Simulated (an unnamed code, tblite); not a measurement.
Cost and result up the ladder for RuCp(CO)2(PH2) (C₇H₇O₂PRu) (18 atoms). Charge 0, multiplicity 1. Geometry: PBE-D4/def2-SVP.

Cartesian coordinates in Å:
```
Ru -0.045 -0.010 0.499
C 0.667 -0.775 -1.527
C 0.110 0.530 -1.734
C -1.272 0.494 -1.372
C -1.583 -0.855 -0.952
C -0.392 -1.637 -1.054
H 1.703 -1.074 -1.727
H 0.658 1.415 -2.079
H -1.975 1.334 -1.424
H -2.566 -1.217 -0.629
H -0.298 -2.705 -0.822
C 1.081 -0.879 1.686
O 1.790 -1.448 2.415
C -1.163 0.497 1.895
O -1.886 0.801 2.756
P 1.250 2.019 0.907
H 1.330 2.038 2.350
H 2.589 1.474 0.813
```

The unnamed code on 4 threads of AMD EPYC 7R43 on a shared host; xTB runs through tblite. Times are rough, summed over both states, and most runs start from the orbitals of an earlier one. r2SCAN0-D4/def2-TZVP serves as the yardstick here, not as an exact answer. Differences are given only for rows in sets of like size (and for xTB, whose basis is part of the method), since another set adds its own error. The other state is a triplet at its own geometry.

In the def2 sets Ru takes a core potential; there is no spin–orbit coupling. The xTB rows come from tblite. HSE06 is defined as in plane-wave codes, on full-range PBE exchange. Correlated methods freeze 14 core orbitals; core or outer-core shells of Ru are correlated, in sets that lack core-valence functions. The rows differ in basis, and correlated rows in double-zeta sets carry the largest basis error.

Run but left out: HF/STO-3G (triplet: ⟨S²⟩ 2.61, where a pure state has 2.00).

Second-order perturbation terms are unreliable where d shells bring near-degenerate states, and here MP2/def2-SVP lies more than 0.4 eV from the median of the functionals without such a term.

Correlated methods converge slowly with the basis, most of all in double-zeta sets.

xTB has no spin-polarisation term.

```csv
level,functions,wall time,triplet − singlet (eV),difference from r2SCAN0-D4/def2-TZVP (eV),remarks
GFN2-xTB,61,–,1.97,0.00,–
GFN1-xTB,68,–,2.14,0.17,–
MP2/def2-SVP,210,22 s,2.49,–,test for broken spin undecided (singlet)
PBE-D4/def2-TZVP,398,32 s,2.05,0.08,–
r2SCAN-D4/def2-TZVP (with forces),398,58 s,1.98,0.00,–
HSE06-D4/def2-TZVP,398,60 s,2.07,0.10,–
PBE0-D4/def2-TZVP,398,78 s,2.08,0.11,–
r2SCAN0-D4/def2-TZVP,398,1.8 min,1.97,0.00,–
```
